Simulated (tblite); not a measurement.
Species: CH7B3.
SMILES with atom numbers: `[BH2:1][CH:2]([BH2:3])[BH2:4]` (hydrogens: H5, H6 on B1; H7 on C2; H8, H9 on B3; H10, H11 on B4)

Cartesian coordinates in Å at the GFN2-xTB level; atoms count from 1:
```
atom  x, y, z in Å
B1    -0.6778   -1.2344   -0.2819
C2     0.1394    0.0779   -0.5021
B3     1.3579   -0.0276    0.4683
B4    -0.7531    1.2215    0.0751
H5    -1.0670   -1.5514    0.7727
H6    -0.9025   -1.9147   -1.2083
H7     0.4273    0.2370   -1.5401
H8     1.2218   -0.2015    1.6150
H9     2.4367    0.0721    0.0242
H10   -1.1446    1.2058    1.1752
H11   -1.0328    2.1181   -0.6241
```

Computed values, GFN2-xTB/tblite, gas phase, harmonic and unscaled. Errors from tens to a few hundred cm⁻¹ against measured bands are possible. Modes of hydrogen on boron can be 10 to 20 % off. One conformer, not necessarily the lowest.

Harmonic wavenumbers (cm⁻¹): 184.4, 184.8, 210.2, 337.7, 350.9, 351.6, 759.5, 781.1, 781.4, 810.5, 828.2, 828.4, 1004.1, 1016.8, 1017.4, 1180.7, 1180.8, 1212.5, 1221.5, 1222.0, 2625.3, 2626.4, 2632.3, 2668.4, 2669.5, 2679.9, 2993.6.

A = 8689, B = 8678, C = 5465 MHz; mass 52.083 u (most abundant isotopes); point group C3v, symmetry number 3.

Task: Zero-point energy?

Result: ½Σν̃ = 17180 cm⁻¹ = 49.12 kcal/mol.

Task: Give the ideal-gas entropy at 400 K and 1 bar in the rigid-rotor, harmonic-oscillator model (classical rotation).

Result: Translation 39.26, rotation 22.86, vibration 17.50: S = 79.6 cal/(mol K).

Task: And Cp and H(400 K) − H(0)?

Result: Cp = 29.97 cal/(mol K), of which vibrations give 22.02 (their classical limit is 27 R = 53.7); H(400 K) − H(0) = 7.32 kcal/mol without the zero-point energy, 4.14 from vibrations.

Task: What must be added to the electronic energy to get the Gibbs energy at 400 K and 1 bar?

Result: ZPE + [H(400 K) − H(0)] − T·S = 49.12 + 7.32 − 31.85 = 24.59 kcal/mol.

Task: How do the functions run with temperature in this model?

Result: 
```
T (K)  S (cal/(mol K))  Cp (cal/(mol K))  H − H(0) (kcal/mol)  G − H(0) (kcal/mol)  ln q(vib)
  100             52.8              12.2                 0.93                -4.36       0.22
  200             63.3              18.3                 2.46               -10.19       1.15
  300             71.8              24.4                 4.60               -16.95       2.32
  500             86.8              34.5                10.55               -32.85       4.91
  800            105.2              43.7                22.40               -61.76       8.82
 1000            115.4              47.7                31.56               -83.85      11.27
```

q(vib) and H(0) count from the zero-point level.

Hindered rotation and anharmonicity are outside this model. Other conformers, if any are populated, would add a mixing term that is left out.

Run time: the GFN2-xTB harmonic vibrations run behind this (11 atoms in its input) took 0.11 s on one thread of Arm Neoverse V2. The host was shared, so the time is rough.
